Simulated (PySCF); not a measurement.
Isomers of C8H5Cl, mass 136.008 u with the commonest isotopes. Method used: PBE0-D3(BJ)/def2-SVP geometry optimisation, gas phase in PySCF 2.14.0. One conformer each, none proved a minimum here; rigid rotors.

Task: Order these by rotational constant A, smallest first.
A. 1-chloro-3-ethynylbenzene (`C#CC1=CC=CC(Cl)=C1`)
B. `C1=C(C=CC1=C1C=C1)Cl`
C. 1-chloro-4-ethynylbenzene, `C#CC1=CC=C(Cl)C=C1`

Result: A (2762 MHz), B (4794 MHz), C (5667 MHz).

Task: Order these by radius of gyration √(Σ m r²/M), largest first.
A. `C#Cc1ccc(Cl)cc1` (1-chloro-4-ethynylbenzene)
B. `ClC1=CC(=C2C=C2)C=C1`
C. 1-chloro-3-ethynylbenzene, `C#Cc1cc(ccc1)Cl`

Result: B (2.483 Å), A (2.457 Å), C (2.354 Å).

Task: Order these by rotational constant C, largest first.
A. `ClC1=CC(=C2C=C2)C=C1`
B. 1-chloro-4-ethynylbenzene, `c1cc(C#C)ccc1Cl`
C. 1-chloro-3-ethynylbenzene, `C#Cc1cccc(Cl)c1`

Result: C (670.3 MHz), B (615.7 MHz), A (602.6 MHz).

```json
{"SMILES": "ClC1=CC(=C2C=C2)C=C1", "point group": "Cs", "Ia (u·Å²)": "105.42", "Ib (u·Å²)": "733.24", "Ic (u·Å²)": "838.66", "κ": "-0.96", "μa (D)": "6.25", "μb (D)": "0.64", "μc (D)": "0.00"}
{"SMILES": "C#Cc1cccc(Cl)c1", "point group": "Cs", "Ia (u·Å²)": "182.98", "Ib (u·Å²)": "570.99", "Ic (u·Å²)": "753.97", "κ": "-0.79", "μa (D)": "0.88", "μb (D)": "1.00", "μc (D)": "0.00"}
{"SMILES": "C#Cc1ccc(Cl)cc1", "point group": "C2v", "Ia (u·Å²)": "89.17", "Ib (u·Å²)": "731.71", "Ic (u·Å²)": "820.88", "κ": "-0.97", "μa (D)": "0.89", "μb (D)": "0.00", "μc (D)": "0.00"}
```

Run times: 3 timed runs behind this (PBE0-D3(BJ)/def2-SVP geometry optimisation; inputs of 14 atoms) took 46 to 87 s of wall time each, on one thread of Arm Neoverse V1 (where recorded). Some hosts were shared with other jobs.
